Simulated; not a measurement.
Results at the PBE0-D4/def2-TZVP geometry: LUMO energy (ωB97M-V/def2-TZVPP) 0.49 eV; HOMO energy (B3LYP/def2-TZVPP) -7.50 eV; size of the dipole moment (ωB97M-V/def2-TZVPP) 1.67 D.

Each molecule was computed in one conformer, which needn't be the lowest.

Which molecule gave them?
A. `C1C[SiH2]1`
B. `BO[SiH2]C`
C. `FC[S][GaH2]`
D. `[OH][Ga]1[O][SiH2][S]1`

D. The others give `BO[SiH2]C`: 1.32, -8.12, 1.52; `C1C[SiH2]1`: 1.93, -6.71, 0.00; `FC[S][GaH2]`: 0.08, -7.48, 1.61.

B3LYP here is the variant with VWN-RPA as its local correlation; programs differ in this.

Wall times of runs on species here: PBE0-D4/def2-TZVP vibrational analysis (4 runs), 63 s to 2.3 min each. They ran on 2 to 4 threads of various AMD EPYC, Arm Neoverse and Intel Xeon processors. Shared hosts; development build.
